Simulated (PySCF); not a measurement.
Geometry (Å), atoms numbered from 1 in this order:
```xyz
24

Zn    1.321    0.007    0.548
C     0.720   -0.021    2.461
H    -0.373    0.097    2.596
H     1.188    0.780    3.060
H     0.987   -0.966    2.969
C     2.862    0.036   -0.738
H     2.534   -0.013   -1.795
H     3.565   -0.805   -0.597
H     3.474    0.953   -0.652
N    -0.046    1.526   -0.403
C    -1.477    1.281   -0.281
C    -1.913   -0.021   -0.938
C    -1.452   -1.310   -0.273
N    -0.018   -1.533   -0.408
H     0.207    2.399    0.056
H     0.232    1.624   -1.379
H    -1.715    1.240    0.794
H    -2.079    2.105   -0.710
H    -3.015   -0.031   -0.955
H    -1.605   -0.021   -2.001
H    -2.045   -2.147   -0.689
H    -1.680   -1.264    0.804
H     0.253   -1.626   -1.386
H     0.253   -2.402    0.050
```

Geometry: PBE0-D3(BJ)/def2-SVP; GIAO shifts from PySCF 2.14, gas phase, non-relativistic, averaged over equivalent atoms.

At PBE/pcSseg-1 (pcSseg-2 on Zn) (272 basis functions):
```csv
atoms,δ (ppm)
C11/C13,45.8
C12,35.7
C2/C6,-18.3
H17/H18/H21/H22,3.19
H19/H20,1.48
H15/H16/H23/H24,0.84
H3/H4/H5/H7/H8/H9,-1.05
N10/N14,62.6
```

Referencing at the same level of theory: TMS for 13C (σref 180.03) and 1H (σref 31.20); 15N (σref 265.06) vs NH3.

Task: Estimate the result of repeating the calculation with PBE0/pcSseg-1 (pcSseg-2 on Zn).

Result: 
```
            atoms  δ at PBE0/pcSseg-1 (pcSseg-2 on Zn)  change
          C11/C13                                 43.6    -2.2
              C12                                 33.7    -2.0
            C2/C6                                -19.1    -0.8
  H17/H18/H21/H22                                 3.02   -0.17
          H19/H20                                 1.40   -0.08
  H15/H16/H23/H24                                 0.83   -0.01
H3/H4/H5/H7/H8/H9                                -1.16   -0.11
          N10/N14                                 53.4    -9.2
```

Shifts are taken against calculated references (same method and geometry level): 13C (σ = 184.41 ppm), 1H (σ = 31.27 ppm) vs TMS; NH3 for 15N (σ = 265.67 ppm).

The largest change is at N10/N14 (nitrogen bonded to C, Zn, 2 H). Cost: 272 basis functions. The order of the carbon signals is the same at both levels.

Experimental scales use liquid or dissolved standards, which lie at an offset from isolated NH3 (liquid NH3: subtract about 20 ppm).

Wall times with 24 atoms in the input: PBE/pcSseg-1 Zn:pcSseg-2 NMR shielding, 52 s; PBE0/pcSseg-1 Zn:pcSseg-2 NMR shielding, 57 s. They ran on 2 threads of Intel Xeon 6975P-C. This isn't a like-for-like benchmark. The hosts were shared, so the times are rough.
